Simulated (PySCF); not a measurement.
Precursor series Zn N(CH3)2-H. All species are isolated molecules in the gas phase. One relaxed conformer stands for each flexible species; it need not be the lowest.

The charge on the central atom (meta-Löwdin) from two functionals at the same geometries (PBE-D3(BJ)/def2-SVP), both in PySCF: PBE-D3(BJ)/def2-TZVP and B3LYP-D3(BJ)/def2-TZVP. B3LYP has the VWN-RPA correlation part, as in Gaussian. 

```
species                                          PBE-D3(BJ)/def2-TZVP (e)
-----------------------------------------------  ------------------------
0 of 2 N(CH3)2 replaced by H ([Zn(N(CH3)2)2])                        1.08
1 of 2 N(CH3)2 replaced by H ([Zn(N(CH3)2)(H)])                      0.92
2 of 2 N(CH3)2 replaced by H ([Zn(H)2])                              0.83
```

Task: What does B3LYP-D3(BJ)/def2-TZVP give for each?

Result: 
- 0 of 2 N(CH3)2 replaced by H ([Zn(N(CH3)2)2]): 1.12
- 1 of 2 N(CH3)2 replaced by H ([Zn(N(CH3)2)(H)]): 0.97
- 2 of 2 N(CH3)2 replaced by H ([Zn(H)2]): 0.87
Over these rows, drawn at random from the members with no instability flagged (it was tested for open shells, ions and some series alone), PBE minus B3LYP-D3(BJ): mean -0.04 e, from -0.05 e to -0.04 e.
